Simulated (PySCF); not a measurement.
PySCF was given this input:
```python
from pyscf import gto, scf, dft

mol = gto.Mole()
mol.atom = '''
    Cl   -0.00000000   -0.00000000   -0.98043196
    Cl    0.00000000    0.00000000    0.98043196
'''
mol.basis = '6-31g**'
mol.charge = 1
mol.spin = 1
mol.verbose = 5
mol.build()

mf = dft.UKS(mol)
mf.xc = 'r2scan'
mf.kernel()
```

Problem. What is the nuclear repulsion energy at this geometry, whatever the functional and basis?

Solution. 77.9923 Eh

Problem. Predict the total energy from R2SCAN/6-31G**.

Solution. -919.8298 Eh

Problem. What is the computed HOMO energy (R2SCAN/6-31G**)?

Solution. -15.59 eV

These values belong to the state on which the SCF converged, which isn't shown to be the lowest.
